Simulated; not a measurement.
`[CH3][Ge]([NH2])([F])[F]` + H₂O → `[CH3][Ge]([OH])([F])[F]` + NH₃ at 600 K and 1 bar (formal hydrolysis of a Ge–N bond).

Program: an electronic-structure code. Geometries: PBE0-D4/def2-TZVP. ΔE: electronic, gas phase. CCSD(T)/CBS is the MP2 limit (def2-TZVPP, def2-QZVPP) plus CCSD(T) − MP2 in def2-TZVPP, frozen cores. This one scheme is used for every species. For Ge outer-core shells are correlated without core-valence functions, which leaves a few kJ/mol of doubt a bond. Scalar relativity is left out up to krypton. One conformer a species, not always the lowest.

```
                   species  CCSD(T)/CBS energy (Eh)  H − E (kJ/mol)  S (J/(mol·K))
`[CH3][Ge]([NH2])([F])[F]`              -2371.58148           241.7          457.5
                       H₂O                -76.37941            76.8          212.8
 `[CH3][Ge]([OH])([F])[F]`              -2391.46120           206.7          446.4
                       NH₃                -56.50880           112.4          219.5
```

H − E and S are ideal-gas, rigid-rotor, harmonic terms from PBE0-D4/def2-TZVP, for one conformer and one mirror image of each species. 1 Eh = 2625.50 kJ/mol, R = 8.31446 J/(mol·K).

By hand: ΔE, ΔH, ΔS and ΔG.

ΔE = (-2391.46120) + (-56.50880) − (-2371.58148) − (-76.37941) = -0.00911 Eh = -23.9 kJ/mol. Δ(H − E) = 206.7 + 112.4 − 241.7 − 76.8 = 0.6, so ΔH = -23.3 kJ/mol. ΔS = 446.4 + 219.5 − 457.5 − 212.8 = -4.4 J/(mol·K). ΔG = -23.3 − 600 × (-4.4)/1000 = -20.7 kJ/mol.

By hand: the equilibrium constant, and the temperature at which ΔG would vanish if ΔH and ΔS stayed fixed.

log₁₀ K = −ΔG/(RT ln 10) = 1.8. ΔG = 0 at ΔH/ΔS = 5295 K, far beyond where these terms or the molecules hold.

The number of gas molecules stays the same, so ΔS is small and ΔH decides. A doubt of 5 kJ/mol in ΔE shifts log₁₀ K by 0.4 here. Other conformers and mirror images would add mixing entropy, several J/(mol·K) or more a flexible species. These are equilibria of isolated gas molecules and say nothing of rates. Largest T1 diagnostic: 0.012 (customary marks: 0.02 for closed shells, 0.045 for open ones).

Wall-clock times of runs on species here (3 to 10 atoms): PBE0-D4/def2-TZVPP single point (4 runs), 0.2 to 3.3 s each on 2 to 4 threads; CCSD(T)/def2-QZVPP single point (2 runs), 1.4 to 10 s each on 2 threads; PBE0-D4/def2-TZVP relaxation (4 runs), 0.8 to 28 s each on 2 to 4 threads; MP2/def2-QZVPP single point (2 runs), 16 to 29 s each on 4 threads; PBE0-D4/def2-TZVP vibrational analysis (4 runs), 0.8 s to 2.5 min each on 2 to 4 threads; CCSD(T)/def2-TZVPP single point (4 runs), 0.3 s to 5 min each on 2 to 4 threads. They ran on AMD EPYC 7R13 or Arm Neoverse V1 (where recorded). Some hosts were shared, so the times are rough. The program was a development build.
